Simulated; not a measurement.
```yaml
crystal:
  periodic: [false, false, false]
  atoms:
    - {symbol: Cu, position_ang: [0.881994, -0.116367, 0.289085]}
    - {symbol: Cu, position_ang: [-0.024929, 1.074413, 0.336976]}
    - {symbol: Cu, position_ang: [-0.492654, -0.384199, -0.313295]}
    - {symbol: H, position_ang: [0.436171, -0.981946, -0.152852]}
    - {symbol: H, position_ang: [-0.791571, -1.133006, -0.722243]}
    - {symbol: H, position_ang: [-0.872807, 0.651512, -0.088846]}
    - {symbol: H, position_ang: [0.926112, 0.989236, 0.676651]}
basis:
  gaussian: {orbitals: def2-TZVP}
magnetization: {spin_polarized: true, initial_magnetization: 3}
hamiltonian: {xc: {name: CAM-B3LYP}, dispersion: d3bj}
output: {forces: true}
```

```sh
$ dft run in.yaml --threads 4 --pin off --events-out ev --progress --plain --max-ram 3916MiB
```

Output, abridged:

```
Functional definition: CAM-B3LYP
1611 factors; integrals over basis functions are off by at most 6.1e-4 eV
337 factors; integrals over basis functions are off by at most 1.2e-5 eV
mean field evaluation 1: about -133933.4440 eV, gradient 6.4e1 eV
mean field evaluation 2: about -133885.2367 eV, gradient 2.0e2 eV
mean field evaluation 4: about -133941.5576 eV, gradient 1.2e1 eV
mean field evaluation 8: about -133942.1136 eV, gradient 9.5e-1 eV
mean field evaluation 16: about -133942.1257 eV, gradient 3.9e-2 eV
mean field evaluation 32: about -133942.1258 eV, gradient 1.3e-4 eV
mean field -133942.12582334 eV, -4922.2823347740 hartree, gradient 3.7e-5 eV, S^2 3.756199; 2 other end points of the search recorded, 0 dependent functions left out
reference -133942.12593322 eV, -4922.2823388122 hartree; 47, 44 occupied and 112, 115 virtual orbitals, 1611 factors
Total energy: -133942.31168839 eV, -4922.2891651887 hartree
Atom 0 at     0.881994    -0.116367     0.289085 Å, force    70.834191   -23.556047    18.464654 eV/Å
Atom 1 at    -0.024929     1.074413     0.336976 Å, force   -27.800062    64.675618     9.348377 eV/Å
Atom 2 at    -0.492654    -0.384199    -0.313295 Å, force   -37.732153     0.365221   -12.118470 eV/Å
Atom 3 at     0.436171    -0.981946    -0.152852 Å, force     5.844749   -23.212838    -4.866138 eV/Å
Atom 4 at    -0.791571    -1.133006    -0.722243 Å, force   -14.112336   -32.935687   -18.633870 eV/Å
Atom 5 at    -0.872807     0.651512    -0.088846 Å, force   -22.527938     5.436991    -5.337756 eV/Å
Atom 6 at     0.926112     0.989236     0.676651 Å, force    25.493549     9.226743    13.143204 eV/Å
Dipole moment:     0.165095     0.236323     0.147018 e Å
```

(1) What is wrong with this run?

Results:

(1) The geometry is squeezed to about two thirds of its size. The run converged. The result belongs to that input, not to the species as meant.

The run behind this (7 atoms in its input) took 13 s of wall time on 4 threads of Arm Neoverse V1. The host was shared with other jobs. The program was a development build.
